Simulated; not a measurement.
Values are calculated unless marked as measured or tabulated.
Ho4+, configuration [Xe] 4f9 (the NIST ground configuration). Level of theory: Dirac Kohn-Sham, PBE, spin-unpolarised, spherical densities, point nucleus; open shells fill j = l - 1/2 first (a radial shooting solver on a logarithmic mesh with Libxc functionals).

Normalised radial functions P(r) = r R(r) (large component), r in bohr:

```
   r/bohr * 4d3/2, o 5s1/2, + 5p1/2 (the largest magnitude, 1.45, reaches the edge; | marks zero, & curves that meet)
 0.003417                             & o
 0.004521                             &  o
 0.005981                             *+ o
 0.007851                             *+ o
  0.01039                             *+ o
  0.01363                             * +o
  0.01804                             |*o+
  0.02387                             o*  +
  0.03133                           o | * +
  0.04146                         o   |   *+
  0.05441                        o    |   + *
    0.072                         o   | +       *
  0.09526                           +o|            *
    0.125                        +    |   o           *
   0.1654                      +      |      o      *
   0.2172                          +  |    o*
   0.2873                     *    o  |   +
   0.3802        *          o         |        +
    0.499  *                  o       |       +
   0.6603     *                     + |   o
   0.8667              * +            |               o
    1.147          +           *      |                   o
    1.517             +             * |              o
    1.991                   +         *      o
    2.635                         +   * o
    3.459                            +&
    4.576                             &
```

4d3/2: eigenvalue -217.66 eV, 1 radial node at r = 0.248 bohr, <r> = 0.586 bohr, 90 % of the charge inside 0.879 bohr. 5s1/2: eigenvalue -97.066 eV, 4 radial nodes at r = 0.0251, 0.0995, 0.260, 0.612 bohr, <r> = 1.23 bohr, 90 % of the charge inside 1.75 bohr. 5p1/2: eigenvalue -74.621 eV, 3 radial nodes at r = 0.0845, 0.251, 0.630 bohr, <r> = 1.35 bohr, 90 % of the charge inside 1.95 bohr.

The calculation behind this took 0.21 s (wall time) on one thread (processor not recorded).
